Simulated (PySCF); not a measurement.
Theory: PySCF, delta-SCF UKS SCAN, pcX-2 on the ionised atom, pcseg-1 elsewhere, spin-free X2C. Geometries: PBE0-D3(BJ)/def2-SVP; isolated species, one conformer each. Values against the vacuum level.

(1) Rank by computed C 1s binding energy, lowest first.
A. C1 in `[C-:1]#[CH:2]`
B. C4 in `[CH:1]#[C:2][N:3]=[C:4]=[S:5]`
C. C8 in `[OH:1][CH2:2][C@@H:3]1[C@H:4]2[CH2:5][C@H:6]([CH2:7]2)[C@H:8]1[F:9]`
D. C5 in `[OH:1][B:2]([OH:3])[c:4]1[cH:5][cH:6][cH:7][s:8]1`
E. C2 in `[O:1]=[C:2]([F:3])[CH:4]1[CH2:5][CH2:6][CH2:7][CH2:8][CH2:9]1`

Results:

(1) A (282.57 eV), D (290.30 eV), C (292.53 eV), B (293.56 eV), E (295.53 eV).

From the lowest up, the atoms are bonded to: C (triple bond) in a species of charge -1 (282.57); 2 C (aromatic in the SMILES) and H (290.30); F, 2 C and H (292.53); N (double bond) and S (double bond) (293.56); F, O (double bond) and C (295.53).

2 of these hole states are spin-contaminated (⟨S²⟩ up to 0.93, against 0.75; counted from 0.85) and less certain. The basis sets have no added diffuse functions, a weakness for anions.

Time and hardware: 5 timed runs behind this (inputs of 3 to 20 atoms) took 2 s to 5.6 min of wall time each (median 70 s), on one thread of Intel Xeon 6975P-C or Intel Xeon Platinum 8259CL (where recorded). Some hosts were shared, so the times are rough.
